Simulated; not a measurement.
Minus the highest occupied eigenvalue as an estimate of the ionisation energy, Rn80+ to Rn85+. The LB94 potential has the -1/r tail that LDA and GGA lack but no energy functional. Method: scalar-relativistic Kohn-Sham, LB94 model potential, spin-polarised, spherical densities, finite nucleus; open shells are filled with parallel spins first (spin-orbit coupling, left out, can overturn this in heavy ions); Fermi nuclear charge, rms radius 5.6915 fm; computed with a radial shooting solver on a logarithmic mesh with Libxc functionals.

| species | configuration | HOMO | -e(HOMO) (eV) | <r> (bohr) | IE, NIST (eV) | kind |
|---|---|---|---|---|---|---|
| Rn80+ | [He] 2s2 2p2 | 2p up | 24208 | 0.0557 | 26310 | theory |
| Rn81+ | [He] 2s2 2p1 | 2p up | 24618 | 0.0554 | 26830 | theory |
| Rn82+ | [He] 2s2 | 2s | 27559 | 0.0609 | 27490 | theory |
| Rn83+ | [He] 2s1 | 2s up | 27965 | 0.0607 | 27903.1 | theory |
| Rn84+ | [He] | 1s | 111121 | 0.0150 | 110846.3 | theory |
| Rn85+ | 1s1 | 1s up | 112858 | 0.0149 | 112842 | theory |

Reference values: NIST Atomic Spectra Database (exp. = measured, semi-emp. = semi-empirical, theory = theoretical value adopted there). Open shells are spherical and high-spin; term and fine-structure splittings are not resolved. Spin-orbit splitting is averaged out at the scalar-relativistic level.

Time and hardware: 6 timed runs behind this took 0.05 to 0.11 s of wall time each (median 0.095 s), on one thread (processor not recorded).
